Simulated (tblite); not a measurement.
Species: C3H13FSi3.
Atom-mapped SMILES: `[CH3:1][C@H:2]([SiH2:3][F:4])[SiH2:5][CH2:6][SiH3:7]` (hydrogens: H8, H9, H10 on C1; H11 on C2; H12, H13 on Si3; H14, H15 on Si5; H16, H17 on C6; H18, H19, H20 on Si7)

The geometry is computed with GFN2-xTB (gas phase).

**Question.** List the bond lengths, angles and torsions at this level.

**Answer.** 
```json
{"bond": "C1–C2", "length (Å)": "1.530"}
{"bond": "C2–Si3", "length (Å)": "1.893"}
{"bond": "Si3–F4", "length (Å)": "1.613"}
{"bond": "C2–Si5", "length (Å)": "1.915"}
{"bond": "Si5–C6", "length (Å)": "1.899"}
{"bond": "C6–Si7", "length (Å)": "1.896"}
{"bond": "C1–H8, C1–H9, C1–H10", "length (Å)": "1.089"}
{"bond": "C2–H11", "length (Å)": "1.096"}
{"bond": "Si3–H12", "length (Å)": "1.458"}
{"bond": "Si3–H13", "length (Å)": "1.456"}
{"bond": "Si5–H14", "length (Å)": "1.471"}
{"bond": "Si5–H15", "length (Å)": "1.466"}
{"bond": "C6–H16", "length (Å)": "1.090"}
{"bond": "C6–H17", "length (Å)": "1.091"}
{"bond": "Si7–H18, Si7–H19, Si7–H20", "length (Å)": "1.465"}
```

Bonds in one row agree within 0.01 Å and their mean is given. A selection of angles:
```json
{"angle": "C2–C1–H8", "degrees": "111.0"}
{"angle": "H8–C1–H9", "degrees": "108.0"}
{"angle": "C1–C2–Si3", "degrees": "111.0"}
{"angle": "C1–C2–Si5", "degrees": "111.8"}
{"angle": "C1–C2–H11", "degrees": "107.5"}
{"angle": "Si3–C2–Si5", "degrees": "111.9"}
{"angle": "Si3–C2–H11", "degrees": "107.2"}
{"angle": "Si5–C2–H11", "degrees": "107.2"}
{"angle": "C2–Si3–F4", "degrees": "107.8"}
{"angle": "C2–Si3–H12", "degrees": "112.9"}
{"angle": "C2–Si3–H13", "degrees": "113.4"}
{"angle": "F4–Si3–H12", "degrees": "104.2"}
{"angle": "F4–Si3–H13", "degrees": "104.6"}
{"angle": "H12–Si3–H13", "degrees": "112.9"}
{"angle": "C2–Si5–C6", "degrees": "110.4"}
{"angle": "C2–Si5–H14", "degrees": "108.2"}
{"angle": "C2–Si5–H15", "degrees": "109.4"}
{"angle": "C6–Si5–H14", "degrees": "109.3"}
{"angle": "C6–Si5–H15", "degrees": "109.6"}
{"angle": "H14–Si5–H15", "degrees": "110.0"}
{"angle": "Si5–C6–Si7", "degrees": "114.3"}
{"angle": "Si5–C6–H16", "degrees": "109.4"}
{"angle": "Si5–C6–H17", "degrees": "109.5"}
{"angle": "Si7–C6–H16", "degrees": "108.4"}
{"angle": "Si7–C6–H17", "degrees": "108.8"}
{"angle": "H16–C6–H17", "degrees": "106.0"}
{"angle": "C6–Si7–H18", "degrees": "109.5"}
{"angle": "H18–Si7–H19", "degrees": "109.1"}
```

Torsions: C1–C2–Si3–F4 178° (antiperiplanar); C1–C2–Si5–C6 -57° (synclinal); C2–Si5–C6–Si7 179° (antiperiplanar).

The 4 C–Si bonds span 1.893 Å (C2–Si3, drawn single) to 1.915 Å (C2–Si5, drawn single), a spread of 0.022 Å. Si5 (SiH2 silicon) is tetrahedral (angles from 108.2° to 110.4°). Si7 (SiH3 silicon) is tetrahedral (angles from 108.8° to 109.9°). Si3 (fluorine-bound silicon) is distorted tetrahedral (angles from 104.2° to 113.4°). Of the pairs four or more bonds apart, H8···H16 is among the closest relative to their van der Waals radii: 2.49 Å, 104 % of the sum of Bondi's values.

Point group: C1 (no symmetry element, even within 0.4 Å). Its GFN2-xTB frequencies are all real (lowest 36 cm⁻¹). One conformer, not necessarily the lowest.

The run took 2.8 s on one thread, Arm Neoverse N1 (aarch64), shared host with 64 logical CPUs at a one-minute load of 59. These figures are those of the optimisation.
